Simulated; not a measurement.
The numbers below are computed, except where a source is named.
The thallium ion Tl3+, 78 electrons, occupied as [Xe] 4f14 5d10 (the NIST ground configuration). Code: a radial shooting solver on a logarithmic mesh with Libxc functionals. Model: scalar-relativistic Kohn-Sham, MS2 meta-GGA, spin-polarised, spherical densities, finite nucleus; meta-GGA in the generalised Kohn-Sham scheme; Fermi nuclear charge, rms radius 5.4759 fm.

Normalised radial functions P(r) = r R(r), r in bohr:

r             4f       5p       5d
0.001444  0.0000   0.0049   0.0000
0.002207  0.0000   0.0099   0.0001
0.003345  0.0000   0.0194   0.0003
0.005112  0.0000   0.0381   0.0008
0.007812  0.0001   0.0723   0.0024
0.01194   0.0003   0.1302   0.0072
0.01824   0.0014   0.2130   0.0207
0.02787   0.0062   0.2939   0.0547
0.04259   0.0252   0.2863   0.1275
0.06456   0.0886   0.0737   0.2401
0.09865   0.2714  -0.3086   0.3246
0.1507    0.6625  -0.3855   0.1900
0.2304    1.2023   0.2291  -0.2338
0.352     1.5074   0.6214  -0.4747
0.5379    1.2252  -0.2371   0.0111
0.8219    0.6112  -1.1429   0.7712
1.246     0.1759  -0.8808   0.9416
1.904     0.0232  -0.2577   0.5564
2.909     0.0010  -0.0256   0.1647
4.445     0.0000  -0.0006   0.0187

4f: eigenvalue -143.36 eV, 0 radial nodes, <r> = 0.468 bohr, 90 % of the charge inside 0.745 bohr. 5p: eigenvalue -106.08 eV, 3 radial nodes at r = 0.0705, 0.203, 0.495 bohr, <r> = 1.01 bohr, 90 % of the charge inside 1.45 bohr. 5d: eigenvalue -44.392 eV, 2 radial nodes at r = 0.186, 0.535 bohr, <r> = 1.34 bohr, 90 % of the charge inside 2.02 bohr.

The run behind this needed 0.24 s (wall time) on one thread (processor not recorded).
